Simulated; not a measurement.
Sg, configuration [Rn] 5f14 6d4 7s2 (the NIST ground configuration).

Method: scalar-relativistic Kohn-Sham, PBE, spin-unpolarised, spherical densities, point nucleus; computed with a radial shooting solver on a logarithmic mesh with Libxc functionals.

Energy parts (hartree):
total: -40534.2339
kinetic: 51909.2879
electron-nucleus: -106507.6014
Hartree: 14679.3373
exchange-correlation: -615.2577

Orbitals (lengths in bohr, moments of r in powers of bohr; r(max) is where P^2 peaks; r(90%) holds 90 % of the orbital's charge):
orbital  occ.  eigenvalue (hartree)  r(90%)       <r^4>    r(max)
1s          2             -6120.046  0.0204   8.657e-08  0.006025
2s          2             -1213.158  0.0716  0.00001096   0.03796
2p          6             -940.7046  0.0734  0.00001217   0.03433
3s          2             -319.6796   0.174   0.0003880    0.1090
3p          6             -246.4619   0.189   0.0005381    0.1161
3d         10             -197.6605   0.179   0.0004272   0.09578
4s          2             -88.19401   0.361    0.007362    0.2417
4p          6             -64.49414   0.403     0.01138    0.2667
4d         10             -45.89571   0.425     0.01388    0.2692
4f         14             -27.83804   0.421     0.01323    0.2283
5s          2             -21.39121   0.710      0.1127    0.4863
5p          6             -13.66647   0.821      0.2007    0.5517
5d         10              -7.09850   0.957      0.3660    0.6105
6s          2              -3.35269    1.52       2.391    0.9949
6p          6              -1.47998    1.98       6.715     1.218
5f         14              -1.08958    1.33       1.464    0.7033
7s          2              -0.25364    4.40       163.4     2.523
6d          4              -0.13430    3.77       96.09     1.739
7p          0              -0.04296    7.96        1775     3.961

The highest occupied level is 6d at -3.655 eV. The density falls to 0.001 e/bohr^3 at r = 4.81 bohr.

Cost: the run behind this needed 0.3 s on one thread (processor not recorded).
